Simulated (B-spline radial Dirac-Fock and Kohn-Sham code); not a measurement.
Form factor and incoherent scattering function of Pa⁵⁺

System: protactinium as Pa⁵⁺ in the configuration [Xe] 4f14 5d10 6s2 6p6.

Input of the calculation (task.json; shells as n, l, electrons):

```json
{"items": [{
  "Z": 91,
  "q": 5,
  "cfg": [[1, 0, 2], [2, 0, 2], [2, 1, 6], [3, 0, 2], [3, 1, 6], [3, 2, 10], [4, 0, 2], [4, 1, 6], [4, 2, 10], [4, 3, 14], [5, 0, 2], [5, 1, 6], [5, 2, 10], [6, 0, 2], [6, 1, 6]],
  "A": 231,
  "rrms": 5.6995,
  "do": ["scatter"],
  "s": [0.0, 0.05, 0.1, 0.15, 0.2, 0.25, 0.3, 0.35, 0.4, 0.45, 0.5, 0.6, 0.7, 0.8, 0.9, 1.0, 1.1, 1.2, 1.4, 1.6, 1.8, 2.0, 2.5, 3.0, 3.5, 4.0, 5.0, 6.0],
  "pz": [0, 0.1, 0.14, 0.2, 0.28, 0.39, 0.55, 0.77, 1.1, 1.5, 2.2, 3.0, 4.3, 6.0, 8.4, 12.0, 17.0, 23.0, 33.0, 46.0, 65.0],
  "hv_scatter": [1000, 8047.8, 10000, 17479.3, 30000, 50000, 100000, 1000000]
}]}
```

Launch: `python xray_run.py task.json out`

Level of theory: relativistic Hartree-Fock (Dirac-Fock) wave functions, averaged over the configuration; a radial atomic solver. f₀ is the Fourier transform of the spherical electron density, S the Waller-Hartree incoherent function, and s = sin θ/λ. The electron scattering factor follows from the Mott-Bethe formula f_e = 0.023934 Å⁻¹·(Z − f₀)/s².

```csv
s (Å⁻¹),f₀,S,f_e (Å)
0,86.000,0.000,–
0.05,85.206,0.769,55.471
0.1,82.966,2.780,19.228
0.15,79.656,5.418,12.067
0.2,75.747,8.213,9.126
0.25,71.671,10.974,7.402
0.3,67.727,13.639,6.189
0.35,64.066,16.141,5.262
0.4,60.726,18.425,4.529
0.45,57.676,20.500,3.939
0.5,54.866,22.423,3.459
0.6,49.799,26.048,2.739
0.7,45.323,29.504,2.231
0.8,41.381,32.745,1.856
0.9,37.935,35.729,1.568
1,34.919,38.437,1.342
1.1,32.251,40.858,1.162
1.2,29.856,43.011,1.016
1.4,25.699,46.705,0.797
1.6,22.265,49.905,0.643
1.8,19.525,52.817,0.528
2,17.429,55.508,0.440
2.5,14.178,61.370,0.294
3,12.143,65.908,0.210
3.5,10.317,69.228,0.158
4,8.636,71.706,0.123
5,6.243,75.256,0.081
6,5.055,77.725,0.057
```

f₀ starts at the number of electrons, 86, and has fallen to half at s ≈ 0.76 Å⁻¹. The sum of ⟨r²⟩ over the electrons is 43.79 bohr². For an ion f_e diverges as s goes to zero, because of the net charge.
